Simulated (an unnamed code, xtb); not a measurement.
## Two structures of GaH5MgNO

We compare X, `[NH3+][GaH2-][O][Mg]`, a doublet, with Y, a doublet given by its coordinates. Both are isolated molecules in the gas phase, relaxed with B3LYP-D3(BJ)/def2-SVP; the shapes shown needn't be the lowest conformers.

X (Å):

```
atom    x (Å)    y (Å)    z (Å)
  Ga  -0.9482  -0.1116  -1.6165
  Mg   1.5983  -0.4027  -4.0706
   N   0.0779   0.9601  -0.0304
   O   0.5706  -0.0746  -2.6194
   H   0.2084   0.4558   0.8475
   H  -0.2652   1.8986   0.1787
   H   0.9812   1.0355  -0.5077
   H  -1.2881  -1.4895  -0.9075
   H  -2.0823   0.9208  -2.0222
```

Y (Å):

```xyz
9

Ga   -0.4240   -0.2174   -1.2262
Mg    2.3134   -0.0031   -2.1759
N    -1.0481    1.0394   -0.0158
O     0.6000    0.7738   -2.6079
H    -0.3917    1.5250    0.5905
H    -1.8762    0.8004    0.5245
H     1.1039   -0.8863   -0.8713
H    -1.4255   -1.2311   -1.8785
H     0.1784    1.4510   -3.1474
```

Close contacts (Å): Ga1–Mg2 2.91, Ga1–N3 1.85, Ga1–O4 1.99, Mg2–O4 1.93, Ga1–H7 1.71, Ga1–H8 1.57, Mg2–H7 1.99, N3–H5 1.02, N3–H6 1.02, O4–H9 0.96.

Energies in hartree; the thermal terms are from B3LYP-D3(BJ)/def2-SVP harmonic frequencies (ideal gas, rigid rotor, one conformer each, 600 K, 1 atm) and include the zero-point energy:

|  | X | Y |
| --- | --- | --- |
| E, CCSD(T)/def2-SVP | −2255.381093 | −2255.380634 |
| E, MP2/def2-SVP | −2255.348452 | −2255.346245 |
| E, MP2/def2-TZVPP | −2256.103163 | −2256.106947 |
| zero-point energy | 0.055323 | 0.053219 |
| H(600 K) − E | 0.078728 | 0.077110 |
| G(600 K) − E | −0.026630 | −0.025828 |

Correct the CCSD(T) difference for the basis set by the MP2 change, then work out ΔE, ΔE₀, ΔH and ΔG for X → Y in kJ/mol (1 Eh = 2625.50 kJ/mol) and the equilibrium ratio [Y]/[X].

1. Differences Y − X: CCSD(T) +0.000459, MP2 in the small set +0.002207, MP2 in the large set −0.003784 Eh.
2. ΔE = +0.000459 + (−0.003784 − (+0.002207)) = −0.005532 Eh = −14.52 kJ/mol.
3. ΔE₀ = ΔE + ΔZPE = −0.005532 + (−0.002104) Eh = −20.05 kJ/mol.
4. ΔH = ΔE + (−0.001618) Eh = −18.77 kJ/mol.
5. ΔG = ΔE + (+0.000802) Eh = −12.42 kJ/mol, so ΔS = (ΔH − ΔG)/T = −10.6 J/(mol K).
6. kT = 1.9001 mEh, so K = [Y]/[X] = exp(−ΔG/kT) = exp(+2.49) ≈ 12.

The sums favour Y, but ΔE leans on the basis-set step (CCSD(T) alone has the other sign or is under 1 kcal/mol), so the order isn't settled. An error of 4 kJ/mol in ΔG would change K by a factor of 2.2. The basis-set step is large, which makes the value less sure. CCSD(T)/def2-SVP found them nearly level. B3LYP-D3(BJ)/def2-SVP, MP2/def2-SVP gave ΔE the other sign. Mirror images and further conformers aren't counted.

Other levels gave ΔE = +3.1 (B3LYP-D3(BJ)/def2-SVP); −4.4 (HF/def2-SVP); +5.8 (MP2/def2-SVP); +1.2 (CCSD(T)/def2-SVP) kJ/mol. Open shells are spin-unrestricted. The correlated steps freeze 12 core orbitals; the filled d shell of Ga is correlated; the last core shell of Mg is correlated, in a basis made for valence electrons. Programs: unnamed code.

The unnamed code was a development build.
